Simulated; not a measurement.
`C[SiH](F)SS` → `CSS` + `F[SiH]` at 700 K and 1 bar (silylene formation by 1,1-elimination).

Computed with an electronic-structure code on PBE0-D4/def2-TZVP structures; ΔE is electronic, products minus reactants. CCSD(T)/CBS adds triple-zeta CCSD(T) − MP2 to the extrapolated MP2 energy (def2 sets, frozen cores). This one scheme is used for every species. Each species was taken in one conformer, which may not be the lowest.

```
      species  CCSD(T)/CBS energy (Eh)  H − E (kJ/mol)  S (J/(mol·K))
`C[SiH](F)SS`              -1225.59359           241.1          493.8
        `CSS`               -836.00794           177.6          369.2
     `F[SiH]`               -389.46371            50.0          276.0
```

H − E and S are ideal-gas, rigid-rotor, harmonic terms from PBE0-D4/def2-TZVP, for one conformer and one mirror image of each species. 1 Eh = 2625.50 kJ/mol, R = 8.31446 J/(mol·K).

Question: By hand: ΔE, ΔH, ΔS and ΔG.

Answer: ΔE = (-836.00794) + (-389.46371) − (-1225.59359) = 0.12194 Eh = 320.2 kJ/mol. Δ(H − E) = 177.6 + 50.0 − 241.1 = -13.5, so ΔH = 306.7 kJ/mol. ΔS = 369.2 + 276.0 − 493.8 = 151.4 J/(mol·K). ΔG = 306.7 − 700 × (151.4)/1000 = 200.7 kJ/mol.

Question: By hand: the equilibrium constant, and the temperature at which ΔG would vanish if ΔH and ΔS stayed fixed.

Answer: log₁₀ K = −ΔG/(RT ln 10) = -15.0. ΔG = 0 at ΔH/ΔS = 2026 K.

The number of gas molecules changes by +1, which sets the sign of ΔS. A doubt of 5 kJ/mol in ΔE shifts log₁₀ K by 0.4 here. Other conformers and mirror images would add mixing entropy, several J/(mol·K) or more a flexible species. Modes under 60 cm⁻¹, often nearly free rotors, make the harmonic entropy too high. These are equilibria of isolated gas molecules and say nothing of rates. Largest T1 diagnostic: 0.015 (customary marks: 0.02 for closed shells, 0.045 for open ones).

Wall-clock times of runs on species here (3 to 10 atoms): PBE0-D4/def2-TZVP relaxation (3 runs), 3 to 32 s each; PBE0-D4/def2-TZVP vibrational analysis (3 runs), 3.7 s to 2.1 min each. They ran on 2 to 4 threads of AMD EPYC 7B13 (where recorded). Some hosts were shared, and the program was a development build.
